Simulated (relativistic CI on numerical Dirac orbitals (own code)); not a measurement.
# Level scheme of Hs⁴⁴⁺

Computed by Dirac-Coulomb-Breit CI, separate exchange-only KLI orbitals for each configuration, model QED (radiative potential, 1s self-energy scaled to tabulated hydrogen-like ionisation energies), unscaled Slater integrals (own radial code, finite nucleus).

CI space (outside the closed core [Kr] 4d10): 4f14 5s2 5p2, 4f14 5s 5p3, 4f14 5s2 5p 5d, 4f14 5p4, 4f14 5s2 5d2, 4f14 5s2 5p 5f, 4f14 5s 5p2 5d, 4f14 5s2 5p 5g, 4f14 5s2 5f2, 4f14 5s 5p2 5f, 4f14 5p2 5d2, 4f12 5s2 5p4, 4f14 5s2 5d 5f, 4f14 5s 5p2 5g, 4f14 5p3 5d, 4f14 5s 5p 5d2. Levels of other configurations are missing.

The lowest level is 4f14 5s2 5p2 3P_0, with 68 % of that term; Hund's rules for 4f14 5s2 5p2 give 3P with J = 0, in agreement.

| No. | Configuration | Term | J | E (Ry) | % | Landé g | jj configuration (%) |
| --- | --- | --- | --- | --- | --- | --- | --- |
| 1 | 4f14 5s2 5p2 | 3P | 0 | 0.0000 | 68 |  | 5p1/2^2 (100) |
| 2 | 4f14 5s2 5p2 | 3P | 1 | 15.1538 | 100 | 1.497 | 5p1/2 5p3/2 (100) |
| 3 | 4f14 5s2 5p2 | 1D | 2 | 15.4074 | 65 | 1.167 | 5p1/2 5p3/2 (100) |
| 4 | 4f14 5s 5p3 | 3P° | 2 | 22.7132 | 48 | 1.521 | 5s 5p3/2 (98) |
| 5 | 4f14 5s 5p3 | 3D° | 1 | 23.6234 | 31 | 1.119 | 5s 5p3/2 (96) |
| 6 | 4f14 5s2 5p 5d | 3F° | 2 | 26.6516 | 75 | 0.759 | 5p1/2 5d3/2 (99) |
| 7 | 4f14 5s2 5p 5d | 3D° | 1 | 27.7382 | 50 | 0.841 | 5p1/2 5d3/2 (96) |
| 8 | 4f14 5s2 5p 5d | 3P° | 2 | 29.9196 | 47 | 1.290 | 5p1/2 5d5/2 (98) |
| 9 | 4f14 5s2 5p 5d | 3F° | 3 | 29.9596 | 49 | 1.110 | 5p1/2 5d5/2 (99) |
| 10 | 4f14 5s2 5p2 | 3P | 2 | 30.7694 | 65 | 1.324 | 5p3/2^2 (99) |
| 11 | 4f14 5s2 5p2 | 1S | 0 | 31.3451 | 67 |  | 5p3/2^2 (99) |
| 12 | 4f14 5s 5p2 5d | 3D | 1 | 34.3245 | 46 | 0.464 | 5s 5p1/2^2 5d3/2 (99) |
| 13 | 4f14 5s 5p2 5d | 3D | 2 | 34.5577 | 30 | 1.126 | 5s 5p1/2^2 5d3/2 (98) |
| 14 | 4f14 5s 5p2 5d | 3D | 3 | 37.4313 | 37 | 1.343 | 5s 5p1/2^2 5d5/2 (98) |
| 15 | 4f14 5s 5p3 | 3D° | 2 | 37.5343 | 50 | 1.555 | 5s 5p1/2 5p3/2^2 (98) |
| 16 | 4f14 5s 5p2 5d | 3F | 2 | 37.9040 | 27 | 1.038 | 5s 5p1/2^2 5d5/2 (98) |
| 17 | 4f14 5s 5p3 | 3D° | 3 | 38.1387 | 98 | 1.325 | 5s 5p1/2 5p3/2^2 (98) |
| 18 | 4f14 5s 5p3 | 3P° | 0 | 38.4631 | 97 |  | 5s 5p1/2 5p3/2^2 (97) |
| 19 | 4f14 5s 5p3 | 3P° | 1 | 38.9974 | 36 | 1.307 | 5s 5p1/2 5p3/2^2 (97) |
| 20 | 4f14 5s 5p3 | 1D° | 2 | 39.0543 | 73 | 1.091 | 5s 5p1/2 5p3/2^2 (95) |
| 21 | 4f14 5s 5p3 | 3S° | 1 | 39.1235 | 31 | 1.345 | 5s 5p1/2 5p3/2^2 (99) |
| 22 | 4f14 5s2 5p 5d | 3D° | 2 | 42.7286 | 50 | 1.050 | 5p3/2 5d3/2 (94) |
| 23 | 4f14 5s2 5p 5d | 3P° | 0 | 42.8543 | 97 |  | 5p3/2 5d3/2 (97) |
| 24 | 4f14 5s2 5p 5d | 3F° | 3 | 42.8714 | 49 | 1.087 | 5p3/2 5d3/2 (97) |
| 25 | 4f14 5s2 5p 5d | 3P° | 1 | 42.8785 | 56 | 1.104 | 5p3/2 5d3/2 (97) |
| 26 | 4f14 5s2 5p 5f | 3G | 3 | 43.8742 | 72 | 0.821 | 5p1/2 5f5/2 (98) |
| 27 | 4f14 5s2 5p 5f | 3F | 2 | 44.2794 | 45 | 0.881 | 5p1/2 5f5/2 (98) |
| 28 | 4f14 5s2 5p 5d | 3F° | 4 | 44.7883 | 99 | 1.246 | 5p3/2 5d5/2 (99) |
| 29 | 4f14 5s2 5p 5f | 3G | 4 | 44.8915 | 43 | 1.082 | 5p1/2 5f7/2 (98) |
| 30 | 4f14 5s2 5p 5f | 3D | 3 | 44.8977 | 52 | 1.201 | 5p1/2 5f7/2 (98) |
| 31 | 4f14 5s2 5p 5d | 3P° | 2 | 45.1673 | 44 | 1.235 | 5p3/2 5d5/2 (98) |
| 32 | 4f14 5s2 5p 5d | 3D° | 3 | 45.9439 | 62 | 1.209 | 5p3/2 5d5/2 (96) |
| 33 | 4f14 5s2 5p 5d | 1P° | 1 | 46.1203 | 63 | 1.068 | 5p3/2 5d5/2 (98) |
| 34 | 4f14 5p4 | 3P | 2 | 46.6246 | 61 | 1.314 | 5p3/2^2 (91) |
| 35 | 4f14 5p4 | 1S | 0 | 47.1401 | 59 |  | 5p3/2^2 (91) |
| 36 | 4f14 5s 5p2 5d | 5D | 0 | 48.8341 | 82 |  | 5s 5p1/2 5p3/2 5d3/2 (97) |
| 37 | 4f14 5s 5p2 5d | 5D | 1 | 48.8758 | 51 | 1.132 | 5s 5p1/2 5p3/2 5d3/2 (99) |
| 38 | 4f14 5s 5p2 5d | 5F | 2 | 48.8954 | 44 | 1.078 | 5s 5p1/2 5p3/2 5d3/2 (96) |
| 39 | 4f14 5s 5p2 5d | 5F | 3 | 49.1039 | 43 | 1.131 | 5s 5p1/2 5p3/2 5d3/2 (97) |
| 40 | 4f14 5s 5p2 5d | 3G | 4 | 49.6533 | 32 | 1.163 | 5s 5p1/2 5p3/2 5d3/2 (95) |
| 41 | 4f14 5s 5p2 5d | 3F | 2 | 50.0828 | 64 | 0.937 | 5s 5p1/2 5p3/2 5d3/2 (95) |
| 42 | 4f14 5s 5p2 5d | 3D | 3 | 50.2238 | 31 | 1.236 | 5s 5p1/2 5p3/2 5d3/2 (95) |
| 43 | 4f14 5s 5p2 5d | 3P | 1 | 50.2887 | 21 | 1.343 | 5s 5p1/2 5p3/2 5d3/2 (98) |
| 44 | 4f14 5s 5p2 5d | 3D | 2 | 50.3373 | 31 | 1.367 | 5s 5p1/2 5p3/2 5d3/2 (95) |
| 45 | 4f14 5s 5p2 5d | 3D | 1 | 50.4598 | 38 | 1.161 | 5s 5p1/2 5p3/2 5d3/2 (98) |
| 46 | 4f14 5s 5p2 5d | 3G | 3 | 50.4916 | 38 | 0.997 | 5s 5p1/2 5p3/2 5d3/2 (96) |
| 47 | 4f14 5s 5p2 5d | 3D | 1 | 51.1641 | 44 | 0.972 | 5s 5p1/2 5p3/2 5d3/2 (94) |
| 48 | 4f14 5s 5p2 5d | 5D | 4 | 51.3828 | 47 | 1.388 | 5s 5p1/2 5p3/2 5d5/2 (99) |
| 49 | 4f14 5s 5p2 5d | 3F | 2 | 51.3977 | 33 | 0.993 | 5s 5p1/2 5p3/2 5d3/2 (92) |
| 50 | 4f14 5s 5p2 5d | 3P | 0 | 51.4072 | 75 |  | 5s 5p1/2 5p3/2 5d3/2 (90) |
| 51 | 4f14 5s 5p2 5f | 3F° | 2 | 51.5894 | 44 | 0.645 | 5s 5p1/2^2 5f5/2 (99) |
| 52 | 4f14 5s 5p2 5f | 3F° | 3 | 51.6240 | 29 | 1.065 | 5s 5p1/2^2 5f5/2 (96) |
| 53 | 4f14 5s 5p2 5d | 3G | 5 | 52.0673 | 62 | 1.270 | 5s 5p1/2 5p3/2 5d5/2 (99) |
| 54 | 4f14 5s 5p2 5d | 3P | 2 | 52.0949 | 35 | 1.378 | 5s 5p1/2 5p3/2 5d5/2 (98) |
| 55 | 4f14 5s 5p2 5f | 3F° | 4 | 52.3897 | 38 | 1.256 | 5s 5p1/2^2 5f7/2 (98) |
| 56 | 4f14 5s 5p2 5d | 3F | 3 | 52.4841 | 43 | 1.260 | 5s 5p1/2 5p3/2 5d5/2 (96) |
| 57 | 4f14 5s 5p2 5f | 3G° | 3 | 52.6578 | 25 | 1.013 | 5s 5p1/2^2 5f7/2 (96) |
| 58 | 4f14 5s 5p2 5d | 3D | 3 | 52.7695 | 59 | 1.290 | 5s 5p1/2 5p3/2 5d5/2 (97) |
| 59 | 4f14 5s 5p2 5d | 3P | 1 | 52.7901 | 37 | 1.145 | 5s 5p1/2 5p3/2 5d5/2 (92) |
| 60 | 4f14 5s 5p2 5d | 1G | 4 | 52.8748 | 45 | 1.142 | 5s 5p1/2 5p3/2 5d5/2 (95) |
| 61 | 4f14 5s 5p2 5d | 1D | 2 | 52.9264 | 34 | 1.113 | 5s 5p1/2 5p3/2 5d5/2 (93) |
| 62 | 4f14 5s 5p2 5d | 3D | 3 | 53.1649 | 43 | 1.259 | 5s 5p1/2 5p3/2 5d5/2 (97) |
| 63 | 4f14 5s 5p2 5d | 3F | 4 | 53.3349 | 61 | 1.193 | 5s 5p1/2 5p3/2 5d5/2 (95) |
| 64 | 4f14 5s 5p2 5d | 3D | 1 | 53.3633 | 40 | 0.910 | 5s 5p1/2 5p3/2 5d5/2 (97) |
| 65 | 4f14 5s 5p2 5d | 3P | 0 | 53.7853 | 51 |  | 5s 5p1/2 5p3/2 5d5/2 (93) |
| 66 | 4f14 5s 5p2 5d | 3S | 1 | 53.7948 | 29 | 1.363 | 5s 5p1/2 5p3/2 5d5/2 (98) |
| 67 | 4f14 5s 5p2 5d | 3D | 2 | 53.8721 | 45 | 1.166 | 5s 5p1/2 5p3/2 5d5/2 (96) |
| 68 | 4f14 5s 5p3 | 3P° | 2 | 53.8936 | 50 | 1.465 | 5s 5p3/2^3 (98) |
| 69 | 4f14 5s 5p2 5d | 1F | 3 | 53.9276 | 46 | 1.068 | 5s 5p1/2 5p3/2 5d5/2 (95) |
| 70 | 4f14 5s 5p2 5d | 3P | 2 | 54.0705 | 42 | 1.177 | 5s 5p1/2 5p3/2 5d5/2 (94) |

Energies count from the lowest computed level; ° marks odd parity. Filled j subshells are mostly left out of the jj labels.

The mean weight of the leading LS term, summed over parents, in these 70 levels is 51 %, and that of the leading jj configuration (from the same eigenvectors) 97 %, so jj coupling describes them better and the LS labels are nominal.

At this charge energies of transitions that change n are usually good to better than 1 %, and those within a shell (Δn = 0) to a few per cent.

LS names give the leading component of a level, which can be under half, so a name can repeat, a term be missing and a line seem to break the LS rules.

The calculation behind this took 0.95 s of wall time on one thread (processor not recorded).
